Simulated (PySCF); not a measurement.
A species of formula C6H6O2 has this rotational fingerprint, computed with PBE0-D3(BJ)/def2-TZVP geometry optimisation, gas phase in PySCF 2.14.0:

* Rotational constants: A = 3808, B = 1852, C = 1246 MHz
* Dipole components: |μa| = 0.00 D, |μb| = 2.22 D, |μc| = 0.00 D
* Inertial defect: 0.00 u·Å²
* κ: -0.53

Task: Which structure is it? (One computed conformer of each.)
A. `[OH:1][c:2]1[cH:3][cH:4][cH:5][c:6]([OH:7])[cH:8]1` with H–O1–C2–C3 0°, C5–C6–O7–H 0°
B. `[CH3:1][C:2](=[O:3])[c:4]1[cH:5][cH:6][cH:7][o:8]1` with C1–C2–C4–C5 180°
C. `[CH3:1][C:2](=[O:3])[c:4]1[cH:5][cH:6][o:7][cH:8]1` with C1–C2–C4–C5 0°
D. `[OH:1][c:2]1[cH:3][cH:4][cH:5][cH:6][c:7]1[OH:8]` with H–O1–C2–C3 180°, C6–C7–O8–H 0°

Result: A. It is Oc1cccc(O)c1, an asymmetric top, point group C2v. The candidates at the same level (rigid rotor, commonest isotopes):

| SMILES | A (MHz) | B (MHz) | C (MHz) | μa (D) | μb (D) | μc (D) | Δ (u·Å²) | point group | rotor |
| --- | --- | --- | --- | --- | --- | --- | --- | --- | --- |
| Oc1ccccc1O | 3432 | 2270 | 1366 | 0.16 | 2.44 | 0.00 | 0.00 | Cs | asymmetric top |
| CC(=O)c1ccoc1 | 4971 | 1554 | 1193 | 1.58 | 2.74 | 0.00 | -3.13 | near Cs | asymmetric top |
| CC(=O)c1ccco1 | 4911 | 1648 | 1243 | 2.68 | 1.93 | 0.02 | -3.10 | near Cs | asymmetric top |
| Oc1cccc(O)c1 | 3808 | 1852 | 1246 | 0.00 | 2.22 | 0.00 | 0.00 | C2v | asymmetric top |

`CC(=O)c1ccco1` has A 29 % too high; `Oc1ccccc1O` has B 23 % too high; `CC(=O)c1ccoc1` has A 31 % too high. In the right answer the symmetry axis of this C2v structure is b, so μa and μc vanish by symmetry. No structure here is proved a minimum.

Time and hardware: 4 timed runs behind this (PBE0-D3(BJ)/def2-TZVP geometry optimisation; inputs of 14 atoms) took 3.7 to 6.3 min of wall time each, on one thread of various Arm Neoverse and Intel Xeon processors. The hosts were shared, so the times are rough.
